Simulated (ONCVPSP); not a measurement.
## Ac (Z = 89): ONCV pseudisation with PW91, scalar-relativistic reference atom.

ONCVPSP 4.0.1 input, shortened (lines: element, Z, core and valence counts, functional; n l f; lmax; l rc ep ncon nbas qcut; lloc lpopt rc5 dvloc0; l nproj debl; icmod fcfact rcfact), PW91, scalar-relativistic:

```
  Ac 89.00   13    4  -109134      upf
    1    0    2.00
    2    0    2.00
    2    1    6.00
    3    0    2.00
    3    1    6.00
    3    2   10.00
    4    0    2.00
    4    1    6.00
    4    2   10.00
    4    3   14.00
    5    0    2.00
    5    1    6.00
    5    2   10.00
    6    0    2.00
    6    1    6.00
    6    2    1.00
    7    0    2.00
    3
    0    2.75    0.00    4    8    3.50
    1    2.05    0.00    4    7    3.40
    2    3.25    0.00    4    9    3.50
    3    2.05    0.06    5    8    5.60
    3    5    2.05    0.00
    0    2    3.00
    1    2    1.90
    2    1    3.70
    3    0    1.50
    0    0.00    0.00
```

In the f channel the program set the typed energies aside and used -0.000 Ha.

All-electron outer shells of the reference configuration (PW91, scalar-relativistic, ld1.x):

| shell | level (eV) | outermost node (bohr) | outermost maximum (bohr) |
| --- | --- | --- | --- |
| 6s | -40.65 | 0.83 | 1.45 |
| 6p | -20.16 | 0.95 | 1.75 |
| 7s | -3.98 | 1.90 | 3.76 |
| 6d | -2.29 | 1.17 | 2.65 |

Problem. Estimate the cutoffs (Ha) at which the residual kinetic energy of the hardest occupied pseudo-wave falls to 1 and 0.1 mHa per electron.

Solution. 29 Ha and 36 Ha.

Problem. What does a ghost test show?

Solution. Ghosts flagged at negative energy: s at -164.2 eV; GHOST(+) flagged for p at 124.6 eV. A true bound ghost makes a file unfit for plane-wave use.

Problem. Which valence shell sets the plane-wave cutoff?

Solution. 6p: 29 Ha for 1 mHa per electron, against 5 Ha for 7s.

Its largest configuration-test error is -11 meV (6s2 6p6 6d1 7s0). 1 of 4 tests not solved or not reliable.

Timing: the ONCVPSP run behind this needed 3.6 s on one thread (processor not recorded).
